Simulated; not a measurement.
**Ligand exchange: C2H7N + C2H7NZn → CH6N2 + C3H8Zn**

Species: C2H7N (dimethylamine) `CNC`, singlet; C2H7NZn `C[CH2][Zn][NH2]`, singlet; CH6N2 (methylhydrazine) `CNN`, singlet; C3H8Zn `C[CH2][Zn][CH3]`, singlet. The partners trade CH3 for NH2: N–CH3 and Zn–NH2 bonds give way to N–NH2 and Zn–CH3.

Shapes, held fixed at every level: PBE0-D4/def2-TZVP. Flexible molecules stand in one conformer, not always the lowest. Programs: an electronic-structure code. Electronic energies: no zero-point or thermal term.

```json
{"level": "HF/def2-TZVPP", "kind": "Hartree–Fock", "ΔE (kJ/mol)": "+129.3", "core time (sum over the molecules)": "–"}
{"level": "r2SCAN-D4/def2-TZVPP", "kind": "meta-GGA", "ΔE (kJ/mol)": "+123.2", "core time (sum over the molecules)": "66 s"}
{"level": "BHLYP-D4/def2-TZVPP", "kind": "global hybrid", "ΔE (kJ/mol)": "+125.3", "core time (sum over the molecules)": "38 s"}
{"level": "PBE0-D4/def2-TZVPP", "kind": "global hybrid", "ΔE (kJ/mol)": "+117.4", "core time (sum over the molecules)": "44 s"}
{"level": "r2SCAN0-D4/def2-TZVPP", "kind": "global hybrid", "ΔE (kJ/mol)": "+123.7", "core time (sum over the molecules)": "56 s"}
{"level": "wB97M-V/def2-TZVPP", "kind": "range-separated hybrid", "ΔE (kJ/mol)": "+119.8", "core time (sum over the molecules)": "2.3 min"}
{"level": "wB97X-V/def2-TZVPP", "kind": "range-separated hybrid", "ΔE (kJ/mol)": "+120.2", "core time (sum over the molecules)": "97 s"}
```

wB97X-V/def2-TZVPP gives ΔE = +120.2 kJ/mol; the levels span +117.4 to +129.3. The median of the levels is +123.2. No measured value is set beside it here. Relativity is left out for Zn unless named. Core time is wall time times threads, on shared x86 and Arm servers, and rough.

Cost: 31 timed runs behind this (inputs of 9 to 12 atoms) took 1.7 s to 3.3 min of wall time each (median 6 s), on 2 to 4 threads of AMD EPYC 7R13 or Arm Neoverse V1 (where recorded), plus one NVIDIA H100 GPU for one of the runs. For example: PBE0-D4/def2-TZVPP single point (4 runs, 9 to 12 atoms), 1.8 to 11 s each on 2 to 4 threads; PBE0-D4/def2-TZVP vibrational analysis (3 runs, 9 to 11 atoms), 61 s to 2.7 min each on 2 to 4 threads. This isn't a like-for-like benchmark. Some hosts and some GPUs were shared with other jobs. The program was a development build.
